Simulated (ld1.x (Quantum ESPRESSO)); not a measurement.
Building the TM potential for H (BLYP, non-relativistic).

The input file (ld1.x (Quantum ESPRESSO) 7.5):

```
&input
   title='H', zed=1., rel=0, dft='BLYP', iswitch=3,
   config='1s1 2p-2',
   nld=2, rlderiv=1.40, eminld=-2.0, emaxld=5.0, deld=0.02
 /
 &inputp
   pseudotype=2, tm=.true., lloc=1,
   nlcc=.false.,
   file_pseudopw='H.UPF', file_wfcaegen='ae.wfc', file_wfcncgen='nc.wfc', file_beta='beta', file_chi='chi'
 /
2
1S  1  0   1.00   0.00  1.30  1.30  0.0
2P  2  1  -2.00   0.25  1.20  1.20  0.0
 &test
   configts(1)='1s1'
 /
```

Command:

```bash
ld1.x < H.in > H.out
```

Resulting log (shortened: banner, matrices, multipoles, cross overlaps and the repeated all-electron block are left out):

```
Program LD1 v.7.5
     --------------------------- All-electron run ----------------------------

     H

     atomic number is  1.00
     dft =BLYP   lsd =0 sic =0 latt =0  beta=0.20 tr2=1.0E-14
     Exchange-correlation= BLYP
                           (   1   3   1   3   0   0   0)
     mesh = 929 r(mesh) =  99.48432 a.u. xmin = -7.00 dx = 0.01250
     1 Ry =  13.60569312 eV

     n l     nl                  e(Ry)          e(Ha)          e(eV)
     1 0     1S 1( 1.00)        -0.4801        -0.2400        -6.5315

     final scf error:  7.4E-15 reached in  31 iterations

     Etot =      -0.925251 Ry,      -0.462625 Ha,     -12.588680 eV

     Ekin =       0.903038 Ry,       0.451519 Ha,      12.286463 eV
     Encl =      -1.897479 Ry,      -0.948740 Ha,     -25.816518 eV
     Eh   =       0.580299 Ry,       0.290149 Ha,       7.895366 eV
     Exc  =      -0.511109 Ry,      -0.255554 Ha,      -6.953990 eV

     normalization and overlap integrals

     s(1S/1S) =  1.000000  <r> =   1.6357  <r2> =    3.6712  r(max) =   1.0126

     ------------------------ End of All-electron run ------------------------

     --------------------- Generating NC pseudopotential ---------------------

      Generating local pot.: lloc=1, matching radius rcloc =   1.2000

      Wfc   1S  rcut= 1.284  Using Troullier-Martins method

     ------------------- End of pseudopotential generation -------------------

     Computing logarithmic derivative in   1.39274
     Computing logarithmic derivative in   1.39274
     Computing the partial wave expansion
     R is outside the sphere for l=    0 j= 0.00
       no projector for channel:   1

     ---------------------- Testing the pseudopotential ----------------------

     H

     atomic number is  1.00   valence charge is  1.00
     dft =BLYP   lsd =0 sic =0 latt =0  beta=0.20 tr2=1.0E-14
     mesh = 929 r(mesh) =  99.48432 xmin = -7.00 dx = 0.01250

     n l     nl             e AE (Ry)        e PS (Ry)    De AE-PS (Ry)
     1 0     1S   1( 1.00)       -0.48005       -0.48005       -0.00000

     eps = 4.6E-15  iter =  5

     Etot =      -0.925251 Ry,      -0.462625 Ha,     -12.588680 eV
     Etotps =    -0.923964 Ry,      -0.461982 Ha,     -12.571168 eV

     Ekin =       0.870242 Ry,       0.435121 Ha,      11.840246 eV
     Encl =      -1.732395 Ry,      -0.866197 Ha,     -23.570433 eV
     Ehrt =       0.578795 Ry,       0.289397 Ha,       7.874905 eV
     Ecxc =      -0.507825 Ry,      -0.253913 Ha,      -6.909318 eV
     Epseu=      -0.132780 Ry,      -0.066390 Ha,      -1.806567 eV

     ---------------------- End of pseudopotential test ----------------------
```

Generation and configuration tests took about 0.28 s on one core of a shared server CPU.

Transferability test of the new file with ld1.x, input:

```
&input
   title='H', zed=1., rel=0, dft='BLYP', iswitch=2,
   config='1s1 2p-2'
 /
 &test
   file_pseudo='H.UPF', nconf=2,
   configts(1)='1s1',
   configts(2)='1s0.5'
 /
```

```bash
ld1.x < H.test.in > H.test.out
```

Pseudopotential blocks of its output, shortened (energy terms left out):

```
     ---------------------- Testing the pseudopotential ----------------------

     n l     nl             e AE (Ry)        e PS (Ry)    De AE-PS (Ry)
     1 0     1S   1( 1.00)       -0.48005       -0.48005       -0.00000

     eps = 6.4E-15  iter =  5

     Etot =      -0.925251 Ry,      -0.462626 Ha,     -12.588681 eV
     Etotps =    -0.923964 Ry,      -0.461982 Ha,     -12.571168 eV

     ---------------------- End of pseudopotential test ----------------------

          ---------------------- Testing the pseudopotential ----------------------

     n l     nl             e AE (Ry)        e PS (Ry)    De AE-PS (Ry)
     1 0     1S   1( 0.50)       -0.93832       -0.93729       -0.00102

     eps = 6.1E-15  iter = 10

     Etot =      -0.572937 Ry,      -0.286468 Ha,      -7.795199 eV
     Etotps =    -0.571838 Ry,      -0.285919 Ha,      -7.780257 eV
     dEtot_ae =       0.352314 Ry
     dEtot_ps =       0.352125 Ry,   Delta E=       0.000189 Ry

     ---------------------- End of pseudopotential test ----------------------
```
